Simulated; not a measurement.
C₂H₄F₃GaO, SMILES `FC(F)(F)C[O][GaH2]` at its PBE0-D4/def2-TZVP geometry, where that method's forces vanish. The species carries charge 0 and has multiplicity 1.

```tsv
atom	x (Å)	y (Å)	z (Å)
F1	-0.8340	1.4878	-1.5510
C2	-1.1339	0.4885	-0.7217
F3	-2.3207	-0.0076	-1.0888
F4	-1.2836	1.0260	0.5049
C5	-0.0768	-0.5979	-0.7116
O6	1.1372	-0.1035	-0.2674
Ga7	1.5443	0.0169	1.4828
H8	-0.4794	-1.4128	-0.0930
H9	0.0153	-0.9661	-1.7394
H10	2.8100	0.8739	1.7500
H11	0.6215	-0.8051	2.4352
```

For each bond, give half the difference of the two atoms' forces along it (eV/Å; positive pushes the atoms apart) under PBE-D4, r2SCAN-D4, B3LYP-D4, ωB97M-V in def2-TZVPP. (Estimate.)

The program gave:
```
   bond  length (Å)  PBE-D4  r2SCAN-D4  B3LYP-D4  ωB97M-V
  F1–C2       1.333    0.58       0.25      0.27     0.16
  C2–F3       1.338    0.55       0.25      0.27     0.16
  C2–F4       1.348    0.56       0.27      0.27     0.17
  C2–C5       1.516   -0.23      -0.17     -0.08    -0.09
  C5–O6       1.384    0.34       0.32      0.25     0.26
  C5–H8       1.099    0.04      -0.08     -0.12    -0.13
  C5–H9       1.096    0.07      -0.07     -0.16    -0.15
 O6–Ga7       1.801    0.24      -0.03      0.15     0.04
Ga7–H10       1.552   -0.03      -0.09     -0.09    -0.12
Ga7–H11       1.560   -0.03      -0.09     -0.05    -0.10
```

B3LYP here is the variant with VWN-RPA as its local correlation; programs differ in this.

Wall-clock times of runs on this molecule (11 atoms): PBE-D4/def2-TZVPP single point, 3.3 s; PBE0-D4/def2-TZVPP single point, 4.5 s; B3LYP-D4/def2-TZVPP single point, 9.1 s; B97M-V/def2-TZVPP single point, 14 s; PBE0-D4/def2-TZVP relaxation, 2 min; PBE0-D4/def2-TZVP vibrational analysis, 4.6 min. They ran on 4 threads of Arm Neoverse V2. The hosts were shared, and the program was a development build.
